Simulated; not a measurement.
Born–Oppenheimer molecular dynamics of CH₁₀GeSi (13 atoms, charge 0, multiplicity 1). It starts at the highest image of a converged band. Of that band: Neighbouring images differ by up to 3.6 eV, so the band resolves the path poorly. A vibrational analysis at the climbing image gives one clearly imaginary mode, 1809i cm⁻¹: a first-order saddle point.

Computed with RKS B3LYP/def2-SVP.

```
ensemble                      : NVE (velocity Verlet)
time step                     : 0.5 fs
steps asked                   : 200
starting velocities drawn for : 100 K
seed                          : 3377
```

First frame:

```xyz
13
Properties=species:S:1:pos:R:3
Ge 0.152 -0.116 -0.468
H 1.396 0.891 0.513
H 1.138 -0.168 -1.646
C -1.089 1.400 -0.278
H -1.934 1.244 -0.969
H -1.486 1.425 0.749
H -0.587 2.353 -0.494
H -0.815 -1.367 -0.565
Si 1.248 -2.069 1.311
H 1.405 -3.147 0.285
H 2.462 -2.067 2.195
H 0.053 -2.399 2.152
H 1.318 -0.184 0.822
```

(1) What does the run give?

(2) What happens to the structure?

(3) How do temperature and energy run in time?

Answers

(1) All steps were run.

* steps done: 200
* time covered: 100 fs
* mean temperature over the second half: 2031 K
* spread of the potential energy over the second half: 17.5 meV per atom
* mean potential energy of the second half above the start: -211.2 meV per atom

The conserved energy stayed within 0.2 meV per atom of its start (net change -0.11 meV per atom), so the integration is sound. The kinetic energy rose, since the run started high on the potential surface and went downhill. It ends in pieces (CH8GeSi + H2), so much of that is their flight and rotation, not heat. A run of 0.1 ps of so small a system gives no equilibrium averages. The orbitals stay closed-shell, which can raise the energy where a bond breaks towards radicals; this wasn't checked here.

(2) Between its relaxed ends the band would form Ge1–Si9, H2–H13 and break Ge1–H2, Si9–H13. These pairs go: Ge1–Si9 2.86 → 2.54 Å, H2–H13 1.12 → 0.78 Å, Ge1–H2 1.88 → 13.32 Å, Si9–H13 1.95 → 12.80 Å. In the last frame they stand as after the step (other bonds may differ from the relaxed reactants and products). Also parted: Ge1–H13 1.74 → 12.62 Å. It ends as CH8GeSi + H2. Pairs count as bonded within 1.25 times the sum of covalent radii (0.12 Å more for H–H). The details hang on the random start.

(3) 
| time (fs) | T (K) | potential energy less start (eV) | conserved less start (meV/atom) |
| --- | --- | --- | --- |
| 0 | 100 | 0.000 | 0.00 |
| 3 | 49 | 0.073 | 0.06 |
| 6 | 52 | 0.069 | 0.02 |
| 9 | 47 | 0.076 | 0.06 |
| 12 | 100 | 0.001 | 0.07 |
| 15 | 308 | -0.296 | 0.03 |
| 18 | 651 | -0.782 | 0.11 |
| 21 | 1175 | -1.528 | -0.02 |
| 24 | 1566 | -2.086 | -0.19 |
| 27 | 1751 | -2.350 | -0.17 |
| 30 | 1812 | -2.433 | 0.09 |
| 33 | 1896 | -2.553 | 0.10 |
| 36 | 1970 | -2.658 | 0.01 |
| 39 | 2064 | -2.795 | -0.16 |
| 42 | 2058 | -2.785 | -0.07 |
| 45 | 2068 | -2.797 | 0.09 |
| 48 | 2096 | -2.838 | 0.03 |
| 51 | 2118 | -2.870 | -0.07 |
| 54 | 2087 | -2.826 | -0.11 |
| 57 | 1961 | -2.645 | 0.01 |
| 60 | 1878 | -2.527 | 0.08 |
| 63 | 1826 | -2.455 | -0.03 |
| 66 | 1847 | -2.486 | -0.13 |
| 69 | 1838 | -2.471 | -0.02 |
| 72 | 1835 | -2.465 | 0.09 |
| 75 | 1875 | -2.522 | 0.10 |
| 78 | 2021 | -2.734 | -0.13 |
| 81 | 2166 | -2.940 | -0.16 |
| 84 | 2245 | -3.050 | 0.00 |
| 87 | 2254 | -3.061 | 0.14 |
| 90 | 2256 | -3.064 | 0.06 |
| 93 | 2242 | -3.048 | -0.19 |
| 96 | 2129 | -2.887 | -0.15 |
| 99 | 1986 | -2.680 | 0.04 |

The run took 2.1 min on 4 threads of AMD EPYC 9R45 96-Core Processor (Zen 5) (shared host), peak memory 0.29 GiB.
